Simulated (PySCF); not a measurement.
Predicted microwave data (PBE0-D3(BJ)/def2-SVP geometry optimisation, gas phase (PySCF 2.14.0)) for one isomer of CH9ClSi3:

* Rotational constants: A = 2777, B = 1137, C = 845.7 MHz
* Dipole components: |μa| = 1.25 D, |μb| = 0.51 D, |μc| = 0.67 D
* Inertial defect: -29.09 u·Å²
* κ: -0.70

Task: Which structure is it? (One computed conformer of each.)
A. `[SiH3:1][SiH2:2][SiH2:3][CH2:4][Cl:5]` with Si1–Si2–Si3–C4 43°, Si2–Si3–C4–Cl5 52°
B. `[SiH3:1][CH:2]([SiH3:3])[SiH2:4][Cl:5]` with Si1–C2–Si4–Cl5 38°
C. `[CH3:1][SiH2:2][SiH2:3][SiH2:4][Cl:5]` with C1–Si2–Si3–Si4 41°, Si2–Si3–Si4–Cl5 44°

Result: B. It is [SiH3]C([SiH3])[SiH2]Cl, an asymmetric top, point group C1. The candidates at the same level (rigid rotor, commonest isotopes):

| SMILES | A (MHz) | B (MHz) | C (MHz) | μa (D) | μb (D) | μc (D) | Δ (u·Å²) | point group | rotor |
| --- | --- | --- | --- | --- | --- | --- | --- | --- | --- |
| [SiH3]C([SiH3])[SiH2]Cl | 2777 | 1137 | 845.7 | 1.25 | 0.51 | 0.67 | -29.09 | C1 | asymmetric top |
| [SiH3][SiH2][SiH2]CCl | 2152 | 1150 | 916.5 | 0.11 | 0.67 | 1.19 | -122.83 | C1 | asymmetric top |
| C[SiH2][SiH2][SiH2]Cl | 2240 | 1174 | 926.6 | 0.70 | 0.58 | 1.09 | -110.70 | C1 | asymmetric top |

`C[SiH2][SiH2][SiH2]Cl` has A 19 % too low; `[SiH3][SiH2][SiH2]CCl` has A 22 % too low. No structure here is proved a minimum.

Timing: 3 timed runs behind this (PBE0-D3(BJ)/def2-SVP geometry optimisation; inputs of 14 atoms) took 67 s to 5.1 min of wall time each, on one thread of Arm Neoverse N1 or Arm Neoverse V2. The hosts were shared, so the times are rough.
